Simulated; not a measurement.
Isoelectronic series with 6 electrons, all held in the configuration [He] 2s2 2p2, which need not be the ground one along the series. All-electron calculation, Dirac Kohn-Sham, LDA (Slater exchange, Perdew-Wang correlation), spin-unpolarised, spherical densities, finite nucleus; open shells fill j = l - 1/2 first; Fermi nuclear charge, rms radius of each element as measured or else 0.836 A^(1/3) + 0.57 fm. Program: a radial shooting solver on a logarithmic mesh with Libxc functionals. Total energies (hartree) and mean radii <r> (bohr) (* marks an orbital that is empty in some or all of the ions):

[
 {"ion": "Ba50+", "E (hartree)": "-4735.8554", "3s1/2*": "0.2445", "2p3/2*": "0.09269", "2p1/2": "0.08728", "2s1/2": "0.1047", "1s1/2": "0.02553"},
 {"ion": "Pr53+", "E (hartree)": "-5297.5024", "3s1/2*": "0.2301", "2p3/2*": "0.08760", "2p1/2": "0.08188", "2s1/2": "0.09843", "1s1/2": "0.02405"},
 {"ion": "Sm56+", "E (hartree)": "-5896.2918", "3s1/2*": "0.2170", "2p3/2*": "0.08301", "2p1/2": "0.07698", "2s1/2": "0.09275", "1s1/2": "0.02270"},
 {"ion": "Tb59+", "E (hartree)": "-6533.7179", "3s1/2*": "0.2052", "2p3/2*": "0.07886", "2p1/2": "0.07251", "2s1/2": "0.08757", "1s1/2": "0.02147"},
 {"ion": "Er62+", "E (hartree)": "-7211.2398", "3s1/2*": "0.1943", "2p3/2*": "0.07508", "2p1/2": "0.06841", "2s1/2": "0.08282", "1s1/2": "0.02033"},
 {"ion": "Lu65+", "E (hartree)": "-7930.7014", "3s1/2*": "0.1844", "2p3/2*": "0.07163", "2p1/2": "0.06463", "2s1/2": "0.07844", "1s1/2": "0.01929"},
 {"ion": "W68+", "E (hartree)": "-8694.1422", "3s1/2*": "0.1752", "2p3/2*": "0.06846", "2p1/2": "0.06112", "2s1/2": "0.07439", "1s1/2": "0.01832"},
 {"ion": "Ir71+", "E (hartree)": "-9503.6927", "3s1/2*": "0.1667", "2p3/2*": "0.06555", "2p1/2": "0.05786", "2s1/2": "0.07062", "1s1/2": "0.01741"},
 {"ion": "Hg74+", "E (hartree)": "-10361.8437", "3s1/2*": "0.1588", "2p3/2*": "0.06285", "2p1/2": "0.05481", "2s1/2": "0.06710", "1s1/2": "0.01657"},
 {"ion": "Bi77+", "E (hartree)": "-11271.4404", "3s1/2*": "0.1514", "2p3/2*": "0.06035", "2p1/2": "0.05195", "2s1/2": "0.06380", "1s1/2": "0.01577"},
 {"ion": "Rn80+", "E (hartree)": "-12235.3948", "3s1/2*": "0.1445", "2p3/2*": "0.05802", "2p1/2": "0.04925", "2s1/2": "0.06070", "1s1/2": "0.01502"},
 {"ion": "Ac83+", "E (hartree)": "-13258.0565", "3s1/2*": "0.1380", "2p3/2*": "0.05585", "2p1/2": "0.04669", "2s1/2": "0.05777", "1s1/2": "0.01431"},
 {"ion": "U86+", "E (hartree)": "-14342.3806", "3s1/2*": "0.1318", "2p3/2*": "0.05382", "2p1/2": "0.04426", "2s1/2": "0.05500", "1s1/2": "0.01364"},
 {"ion": "Am89+", "E (hartree)": "-15494.3123", "3s1/2*": "0.1260", "2p3/2*": "0.05191", "2p1/2": "0.04195", "2s1/2": "0.05236", "1s1/2": "0.01300"},
 {"ion": "Cf92+", "E (hartree)": "-16719.7189", "3s1/2*": "0.1205", "2p3/2*": "0.05012", "2p1/2": "0.03973", "2s1/2": "0.04985", "1s1/2": "0.01238"},
 {"ion": "Md95+", "E (hartree)": "-18023.5889", "3s1/2*": "0.1152", "2p3/2*": "0.04844", "2p1/2": "0.03761", "2s1/2": "0.04744", "1s1/2": "0.01180"},
 {"ion": "Rf98+", "E (hartree)": "-19413.8361", "3s1/2*": "0.1101", "2p3/2*": "0.04685", "2p1/2": "0.03555", "2s1/2": "0.04513", "1s1/2": "0.01123"},
 {"ion": "Bh101+", "E (hartree)": "-20899.9973", "3s1/2*": "0.1053", "2p3/2*": "0.04534", "2p1/2": "0.03357", "2s1/2": "0.04291", "1s1/2": "0.01068"}
]

Run times: 18 timed runs behind this took 0.03 to 2.9 s of wall time each (median 0.04 s), on one thread of Arm Neoverse V2. The hosts were shared with other jobs, which can slow a run.
